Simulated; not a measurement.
A set of 12 reactions (ligand exchange), with CCSD(T)/CBS values in kJ/mol:

| reaction | ΔE |
| --- | --- |
| `OC[SiH2]O` + `C=C[SiH2]N` → `C=C[SiH2]N[SiH2]O` + CH₃OH | -92.9 |
| `O[SiH]([SiH3])[AlH][Cl]` + `NCN` → `NCN[SiH3]` + `O[SiH2][AlH][Cl]` | -41.3 |
| `O=C=[N][AlH][Cl]` + CH₃SH → `C[S][AlH][Cl]` + `N=C=O` | 34.8 |
| `[AlH2][SiH2]P` + H₂S → `[AlH2][SiH2]S` + PH₃ | -32.6 |
| `O[BH][SnH2][F]` + `OC(F)(F)F` → `[F][SnH2][O]C(F)(F)F` + `BO` | -35.9 |
| `[GeH3][B]1O[SiH2]1` + `BN` → `B[NH][GeH3]` + `B1O[SiH2]1` | 6.7 |
| `FB[Si](Cl)(Cl)Cl` + H–F → `F[Si](Cl)(Cl)Cl` + `BF` | -160.9 |
| `[SiH3]N([SiH3])[Si]Br` + H–F → `F[Si]Br` + `[SiH3]N[SiH3]` | -48.0 |
| `O[CH2][GeH3]` + `[SiH3]S` → `[SiH3][S][GeH3]` + CH₃OH | -77.7 |
| `[CH3][Al]([NH2])[SiH2]F` + HBr → `[CH3][Al]([NH2])[Br]` + `F[SiH3]` | -180.8 |
| `B[SiH2]C(B)F` + H–F → `BF` + `B[SiH2]CF` | -117.8 |
| `N[Si@@H](F)O[Si@@H](N)F` + `[OH][SbH2]` → `N[SiH](F)[O][SbH2]` + `N[SiH](O)F` | -2.5 |

Program: an electronic-structure code. Geometries: PBE0-D4/def2-TZVP. ΔE: electronic, gas phase. CCSD(T)/CBS adds triple-zeta CCSD(T) − MP2 to the extrapolated MP2 energy (def2 sets, frozen cores). This one scheme is used for every species. Functionals use def2-TZVPP. B3LYP here is the variant with VWN-RPA as its local correlation; programs differ in this. def2 core potentials past Kr. For Br, Ge, Sb, Sn outer-core shells are correlated without core-valence functions, which leaves a few kJ/mol of doubt a bond. Scalar relativity is left out up to krypton. Each species was taken in one conformer, which may not be the lowest. Close contacts that the SMILES don't draw, and that count in the energies: F···B 1.87 Å in `B[SiH2]C(B)F`.

Q: Give the mean, mean absolute and largest difference (level minus CCSD(T)/CBS, kJ/mol) for: PBE0-D4, B3LYP-D4, B2PLYP, PBE, B3LYP, HF/def2-TZVPP, SCS-MP2/def2-TZVPP, CCSD/def2-TZVPP, CCSD(T)/def2-TZVPP, MP2/def2-QZVPP, SCS-MP2/def2-QZVPP, HF/CBS(def2), MP2/CBS(def2), CCSD/CBS(def2). (Best estimate.)

A: The calculation gave: 
```json
{"level": "PBE0-D4", "mean": "6.0", "mean absolute": "7.7", "largest": "14.5"}
{"level": "B3LYP-D4", "mean": "-0.3", "mean absolute": "3.1", "largest": "-10.5"}
{"level": "B2PLYP", "mean": "-3.3", "mean absolute": "5.2", "largest": "-19.5"}
{"level": "PBE", "mean": "8.7", "mean absolute": "13.1", "largest": "23.3"}
{"level": "B3LYP", "mean": "-2.1", "mean absolute": "7.9", "largest": "-33.2"}
{"level": "HF/def2-TZVPP", "mean": "-17.0", "mean absolute": "22.3", "largest": "-73.2"}
{"level": "SCS-MP2/def2-TZVPP", "mean": "-5.5", "mean absolute": "6.8", "largest": "-14.4"}
{"level": "CCSD/def2-TZVPP", "mean": "-2.0", "mean absolute": "4.0", "largest": "-14.7"}
{"level": "CCSD(T)/def2-TZVPP", "mean": "0.1", "mean absolute": "1.8", "largest": "3.7"}
{"level": "MP2/def2-QZVPP", "mean": "-3.0", "mean absolute": "4.7", "largest": "-12.4"}
{"level": "SCS-MP2/def2-QZVPP", "mean": "-5.9", "mean absolute": "6.9", "largest": "-13.0"}
{"level": "HF/CBS(def2)", "mean": "-18.1", "mean absolute": "23.7", "largest": "-74.2"}
{"level": "MP2/CBS(def2)", "mean": "-2.7", "mean absolute": "4.7", "largest": "-13.5"}
{"level": "CCSD/CBS(def2)", "mean": "-2.1", "mean absolute": "3.2", "largest": "-11.2"}
```

The largest T1 diagnostic in the set is 0.018, for `N=C=O` (customary mark 0.02).

CCSD(T)/CBS is a level of theory with its own doubt, and the functionals carry their triple-zeta basis error, so these figures describe this set and don't rank the functionals.

Wall times of runs on species here (2 to 15 atoms): PBE0-D4/def2-TZVPP single point (44 runs), 0.15 to 19 s each on 2 to 4 threads, plus one NVIDIA H100 GPU for 2 of the runs; B3LYP-D4/def2-TZVPP single point (44 runs), 0.25 to 28 s each on 2 to 4 threads, plus one NVIDIA H100 GPU for 2 of the runs; CCSD(T)/def2-QZVPP single point (15 runs), 0.75 s to 2.4 min each on 2 to 4 threads, plus one NVIDIA H100 GPU for 3 of the runs; PBE0-D4/def2-TZVP relaxation (44 runs), 0.6 s to 2.9 min each on 2 to 4 threads, plus one NVIDIA H100 GPU for 4 of the runs; CCSD(T)/def2-TZVPP single point (44 runs), 0.25 s to 5.7 min each on 2 to 4 threads, plus one NVIDIA H100 GPU for 6 of the runs; PBE0-D4/def2-TZVP vibrational analysis (37 runs), 1.2 s to 5.3 min each on 2 to 4 threads, plus one NVIDIA H100 GPU for one of the runs. They ran on various AMD EPYC, Arm Neoverse and Intel Xeon processors (where recorded). Some hosts and some GPUs were shared, so the times are rough. The program was a development build.
